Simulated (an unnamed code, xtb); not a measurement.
**C3H7LiZn: which of two structures lies lower**

Structure I is a singlet given by its coordinates and structure II is `[Li][Zn][CH](C)C`, a singlet. Both are isolated molecules in the gas phase, relaxed with PBE0-D3(BJ)/def2-SVP.

I (Å):

| atom | x (Å) | y (Å) | z (Å) |
| --- | --- | --- | --- |
| C | 0.1751 | -1.3863 | -3.1791 |
| C | 0.3003 | -1.0935 | -1.6888 |
| C | -0.4673 | -2.0278 | -0.7600 |
| Li | 1.1752 | -0.4644 | -4.6639 |
| Zn | -0.2398 | 1.2962 | -3.4035 |
| H | 0.5929 | -2.4052 | -3.3545 |
| H | -0.9030 | -1.4969 | -3.4305 |
| H | -0.0384 | -0.0529 | -1.4592 |
| H | 1.3670 | -1.0889 | -1.3940 |
| H | -1.5447 | -2.0109 | -0.9935 |
| H | -0.1264 | -3.0690 | -0.8831 |
| H | -0.3477 | -1.7567 | 0.3030 |

Close contacts (Å): C1–C2 1.52, C1–Li4 2.01, C2–C3 1.52, Li4–Zn5 2.59, C1–H6 1.12, C1–H7 1.11, C2–H8 1.12, C2–H9 1.11, C3–H10 1.10, C3–H11 1.10, C3–H12 1.10.

II (Å):

```xyz
12

C     0.5650    1.5155   -0.1965
C     1.0875    2.1937    1.0633
C    -0.4840    0.4593    0.1258
Li    4.0175   -0.2825   -2.6585
Zn    2.0786    0.7354   -1.2910
H     0.0984    2.2865   -0.8407
H     0.2752    2.6481    1.6665
H     1.6029    1.4796    1.7308
H     1.8079    2.9990    0.8402
H    -0.9106   -0.0013   -0.7814
H    -0.0661   -0.3624    0.7352
H    -1.3345    0.8716    0.7063
```

Q: Which of the two would you expect CCSD(T)/def2-SVP + ΔMP2/def2-TZVPP electronic energies to favour?

A: Structure II; the calculation gives E(II) − E(I) = −4.7 kcal/mol.

The same difference at several levels:

```
                             level              geometry  E(II) − E(I) (kcal/mol)  departure from the last row (kcal/mol)  job, with rough time for the two
              PBE0-D3(BJ)/def2-SVP  PBE0-D3(BJ)/def2-SVP                      −6.9                                    −2.2             optimisation, 2.3 min
                       HF/def2-SVP  PBE0-D3(BJ)/def2-SVP                     −10.0                                    −5.3           part of the CCSD(T) run
                      MP2/def2-SVP  PBE0-D3(BJ)/def2-SVP                      −9.7                                    −5.0           part of the CCSD(T) run
                  CCSD(T)/def2-SVP  PBE0-D3(BJ)/def2-SVP                      −7.5                                    −2.8                      single point
CCSD(T)/def2-SVP + ΔMP2/def2-TZVPP  PBE0-D3(BJ)/def2-SVP                      −4.7                                                        single point, 71 s
```

The levels shown agree on the order. The largest departure from CCSD(T)/def2-SVP + ΔMP2/def2-TZVPP is that of HF/def2-SVP, 5.3 kcal/mol. Levels run at GFN2-xTB geometries aren't shown. The last row adds to CCSD(T) the change of the MP2 difference between the two basis sets, here +2.8 kcal/mol.

With harmonic frequencies from PBE0-D3(BJ)/def2-SVP (ideal gas, rigid rotor, one conformer each, 400 K, 1 atm): on the last row, ΔE + ΔZPE = −4.0 kcal/mol. A mode under 50 cm⁻¹ makes harmonic enthalpies and free energies unreliable, so none is given.

The correlated steps freeze 8 core orbitals; the last core shell of Li and Zn is correlated, in a basis made for valence electrons. Programs: unnamed code; the last row on 2 threads of Intel(R) Xeon(R) Processor @ 2.70GHz on a shared host.

Timing: 13 timed runs behind this (inputs of 12 atoms), on 2 threads of Intel Xeon at 2.7 GHz. The machines were shared, so the times are rough. The unnamed code was a development build.
